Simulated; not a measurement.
A set of 12 reactions (redistribution), with CCSD(T)/CBS values in kJ/mol:

```tsv
reaction	ΔE
`[CH3][In]([F])[c]1ccccc1` + `[F][Zr]([F])([F])[SeH]` → `[CH3][In]([F])[SeH]` + `[F][Zr]([F])([F])[c]1ccccc1`	10.5
`[F][Ti]([F])([SH])[Cl]` + `[OH][Zr]([OH])([OH])[I]` → `[F][Ti]([F])([Cl])[I]` + `[OH][Zr]([OH])([OH])[SH]`	19.5
`C[O][Sc]([F])[F]` + `[SiH3]BCl` → `[F][Sc]([F])[Cl]` + `COB[SiH3]`	-83.5
`C=N[SiH2][GeH3]` + `[CH3][GeH]([F])[F]` → `[CH3][GeH]([F])[GeH3]` + `C=N[SiH2]F`	-82.8
`C=[N][SbH][OH]` + `C=[C]1[O][Al]1[OH]` → `[OH][SbH][OH]` + `C=[N][Al]1[O][C]1=C`	47.3
`CB[Te][AlH2]` + `CO[SiH2]S` → `[AlH2][O][SiH2]S` + `CB[Te]C`	-127.7
`C[SiH2][AlH][SnH3]` + `C=C=C(F)BC` → `C[BH][AlH][SiH2]C` + `C=C=[C](F)[SnH3]`	139.5
`[CH3][Sn-]1[O]C(C(F)(F)F)=CC(C(F)(F)F)=[O+]1` + `[OH][Al]([OH])[Br]` → `[CH3][Sn][Br]` + `[OH][Al-]1([OH])[O]C(C(F)(F)F)=CC(C(F)(F)F)=[O+]1`	-77.6
`[SiH3][O][GeH]` + `CCB(Cl)Cl` → `C[CH2][GeH]` + `[SiH3]OB(Cl)Cl`	-12.6
`[SiH3][O][GeH]` + `[CH3][Al]([SH])[Cl]` → `[SH][GeH]` + `[CH3][Al]([Cl])[O][SiH3]`	-65.0
`BC(=C)[NH][GeH3]` + `FC[SiH](F)Cl` → `F[SiH](Cl)[GeH3]` + `BC(=C)NCF`	2.7
`N[SiH](O)Br` + `NP(O)O` → `N[Si](N)(O)Br` + `OPO`	-43.3
```

Gas-phase electronic energies from the program, PBE0-D4/def2-TZVP geometries. CCSD(T)/CBS adds triple-zeta CCSD(T) − MP2 to the extrapolated MP2 energy (def2 sets, frozen cores). This one scheme is used for every species. DFT in def2-TZVPP. B3LYP here is the variant with VWN-RPA as its local correlation; programs differ in this. Elements past krypton have def2 core potentials. For Br, Ge, I, In, Sb, Sc, Se, Sn, Te, Ti, Zr outer-core shells are correlated without core-valence functions, which leaves a few kJ/mol of doubt a bond. Scalar relativity is left out up to krypton. Each species was taken in one conformer, which may not be the lowest.

Give the mean, mean absolute and largest difference (level minus CCSD(T)/CBS, kJ/mol) for: PBE-D4, r2SCAN-D4, ωB97X-V, ωB97M-V, B2PLYP, r2SCAN, PBE0, B3LYP, HF/def2-TZVPP, MP2/def2-TZVPP, SCS-MP2/def2-TZVPP, SCS-MP2/def2-QZVPP, HF/CBS(def2), MP2/CBS(def2). (Estimate.)

The program gave:
```csv
level,mean,mean absolute,largest
PBE-D4,0.9,5.6,-17.5
r2SCAN-D4,-0.8,4.7,-9.3
ωB97X-V,0.8,4.2,9.5
ωB97M-V,0.1,2.8,-6.3
B2PLYP,-0.8,2.4,-6.5
r2SCAN,-0.8,4.8,-9.6
PBE0,-0.4,6.3,18.6
B3LYP,-2.6,5.0,-13.9
HF/def2-TZVPP,-3.7,9.4,-29.3
MP2/def2-TZVPP,2.2,3.3,8.9
SCS-MP2/def2-TZVPP,1.3,2.7,7.9
SCS-MP2/def2-QZVPP,0.9,2.1,7.9
HF/CBS(def2),-4.3,9.3,-30.3
MP2/CBS(def2),1.8,3.3,6.3
```

The largest T1 diagnostic in the set is 0.025, for `[F][Ti]([F])([SH])[Cl]` (customary mark 0.02).

CCSD(T)/CBS is a level of theory with its own doubt, and the functionals carry their triple-zeta basis error, so these figures describe this set and don't rank the functionals.

Wall times of runs on species here (4 to 19 atoms): PBE-D4/def2-TZVPP single point (47 runs), 0.7 to 8 s each on 2 to 11 threads, plus one NVIDIA H100 GPU for 5 of the runs; B97M-V/def2-TZVPP single point (38 runs), 1.9 to 16 s each on 2 to 11 threads, plus one NVIDIA H100 GPU for 4 of the runs; MP2/def2-QZVPP single point (43 runs), 4.1 to 45 s each on 2 to 11 threads, plus one NVIDIA H100 GPU for 6 of the runs; PBE0-D4/def2-TZVP vibrational analysis (35 runs), 21 s to 3.8 min each on 2 to 4 threads, plus one NVIDIA H100 GPU for 2 of the runs. They ran on various AMD EPYC, Arm Neoverse and Intel Xeon processors (where recorded). Some hosts and some GPUs were shared with other jobs. The program was a development build.
